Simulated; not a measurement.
The numbers below are computed, except where a source is named.
Es+, configuration [Rn] 5f11 7s1.

Code: a radial shooting solver on a logarithmic mesh with Libxc functionals. Model: scalar-relativistic Kohn-Sham, r2SCAN, spin-polarised, spherical densities, finite nucleus; open shells are filled with parallel spins first (spin-orbit coupling, left out, can overturn this in heavy ions); meta-GGA in the generalised Kohn-Sham scheme; Fermi nuclear charge, rms radius 5.85 fm (estimated from 0.836 A^(1/3) + 0.57 fm).

Energy parts (Ry):
total: -67596.7479
kinetic: 82151.0589
electron-nucleus: -173525.7415
Hartree: 24858.2472
exchange-correlation: -1080.3125

Orbitals (lengths in bohr, moments of r in powers of bohr):
orbital  occ.  eigenvalue (Ry)      <r>      <r^2>
1s up       1        -10226.80  0.01220  0.0002114
1s down     1        -10226.80  0.01220  0.0002114
2s up       1        -1971.327  0.05114   0.003124
2s down     1        -1971.326  0.05114   0.003124
2p up       3        -1591.851  0.04873   0.002917
2p down     3        -1591.850  0.04873   0.002917
3s up       1        -510.7188   0.1321    0.02003
3s down     1        -510.6756   0.1321    0.02003
3p up       3        -406.8422   0.1381    0.02218
3p down     3        -406.7962   0.1381    0.02217
3d up       5        -326.4462   0.1263    0.01862
3d down     5        -326.4108   0.1263    0.01862
4s up       1        -136.4747   0.2840    0.09095
4s down     1        -136.4546   0.2840    0.09097
4p up       3        -102.5493   0.3089     0.1083
4p down     3        -102.5371   0.3089     0.1083
4d up       5        -71.76778   0.3195     0.1173
4d down     5        -71.75193   0.3195     0.1173
4f up       7        -40.49644   0.3101     0.1118
4f down     7        -40.46109   0.3101     0.1117
5s up       1        -31.66918   0.5804     0.3763
5s down     1        -31.55378   0.5794     0.3751
5p up       3        -20.91586   0.6566     0.4837
5p down     3        -20.75632   0.6554     0.4820
5d up       5        -10.42996   0.7590     0.6542
5d down     5        -10.24057   0.7581     0.6530
5f up       7         -0.90166    1.139      1.613
5f down     4         -0.72734    1.163      1.702
6s up       1         -4.91245    1.279      1.830
6s down     1         -4.77040    1.289      1.858
6p up       3         -2.39974    1.622      2.975
6p down     3         -2.30635    1.630      2.998
7s up       1         -0.73063    3.542      14.04
7s down     0         -0.59725    3.665      15.24

The highest occupied level is 5f down at -9.896 eV. The electron density at the nucleus is 1.255e+07 e/bohr^3 (large components only). The spin density at the nucleus is 296.3 e/bohr^3 (1s 1.4, 2s -0.8, 3s -22.3, 4s 29.1, 5s -81.6, 6s 74.5, 7s 296.1). Summed over all electrons, <r^2> = 67.88 bohr^2, which gives a Langevin (diamagnetic) susceptibility term of -53.8 x 10^-6 cm^3/mol. Spin moment in Bohr magnetons: 4. The density falls to 0.001 e/bohr^3 at r = 4.40 bohr.

The run behind this took 0.32 s of wall time on one thread (processor not recorded).
